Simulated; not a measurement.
Two members of one family (Series AlCl2X), computed with an electronic-structure code in the gas phase. Binding counts from free atoms in the multiplicity of their measured ground term, without zero-point energy. A dash marks a value that wasn't run or was left out as unsound. The structures are stationary points that may keep the symmetry of their start. Remarks come from the PBE and PBE0 runs and from stability tests at other levels; not every state was tested. HOMO above LUMO (over both spins in singlets and doublets, within one spin in higher multiplets; at PBE or PBE0), or a gap under 0.15 eV within one spin, warns that the state may not be the lowest or that an electron is smeared out.

First: AlCl2(NH2) (singlet, charge 0, PBE0-D4/def2-SVP geometry).

```xyz
6

Al    0.115   -0.661   -0.256
Cl    1.729   -1.018   -1.538
Cl   -1.156   -2.235    0.273
N    -0.168    0.951    0.370
H    -0.925    1.204    0.994
H     0.406    1.759    0.157
```

| level | HOMO (eV) | LUMO (eV) | gap (eV) | vertical IE (eV) | vertical triplet (eV) | binding per atom (eV) |
| --- | --- | --- | --- | --- | --- | --- |
| PBE-D4/def2-SVP | -6.33 | -1.21 | 5.12 | – | – | 3.53 |
| PBE-D4/def2-TZVP | -6.58 | -1.49 | 5.09 | 10.01 | 5.33 | 3.54 |
| r2SCAN-D4/def2-TZVP | -6.90 | -1.02 | 5.88 | 10.13 | 5.53 | 3.52 |
| PBE0-D4/def2-SVP | -7.82 | -0.39 | 7.43 | – | – | 3.47 |
| PBE0-D4/def2-TZVP | -8.01 | -0.65 | 7.37 | 10.30 | 5.58 | 3.48 |

Remarks: gap within one spin near zero at PBE or PBE0 (+1 doublet), gap within one spin near zero at PBE or PBE0 (triplet).

Second: AlCl2Me (singlet, charge 0, PBE0-D4/def2-SVP geometry).

```xyz
7

Al    0.036   -0.154    0.942
Cl   -1.707   -0.330    2.098
Cl    1.853   -0.382    1.968
C    -0.032    0.177   -0.960
H    -0.161   -0.776   -1.499
H     0.896    0.644   -1.325
H    -0.885    0.821   -1.224
```

**Question.** Estimate the same table for the second.

**Answer.** 
| level | HOMO (eV) | LUMO (eV) | gap (eV) | vertical IE (eV) | vertical triplet (eV) | binding per atom (eV) |
| --- | --- | --- | --- | --- | --- | --- |
| PBE-D4/def2-SVP | -7.42 | -1.54 | 5.89 | – | – | 3.67 |
| PBE-D4/def2-TZVP | -7.56 | -1.69 | 5.87 | – | 5.70 | 3.65 |
| r2SCAN-D4/def2-TZVP | -7.87 | -1.35 | 6.53 | 10.68 | 5.90 | 3.66 |
| PBE0-D4/def2-SVP | -8.81 | -0.80 | 8.01 | – | – | 3.64 |
| PBE0-D4/def2-TZVP | -8.88 | -0.91 | 7.98 | 10.91 | 6.14 | 3.63 |

Remarks: gap within one spin near zero at PBE or PBE0 (+1 doublet), HOMO above LUMO (+1 doublet), gap within one spin near zero at PBE or PBE0 (triplet).

Wall time of the runs with 6 to 7 atoms in the input: PBE-D4/def2-SVP single point (2 runs), 0.45 to 0.5 s each; PBE0-D4/def2-SVP single point (2 runs), 0.65 to 0.7 s each; PBE0-D4/def2-TZVP single point (6 runs), 1.3 to 3.6 s each; PBE-D4/def2-TZVP single point (5 runs), 0.85 to 4.6 s each; PBE0-D4/def2-SVP relaxation (2 runs), 3.5 to 4.5 s each; r2SCAN-D4/def2-TZVP single point (6 runs), 1.9 to 10 s each. They ran on 4 threads of Arm Neoverse V2. Launch command: `dft run in.yaml --threads 4 --pin off --events-out ev --progress --plain --max-ram 3916MiB`. Each time covers all that its run computed. The hosts were shared, so the times are rough. The program was a development build.
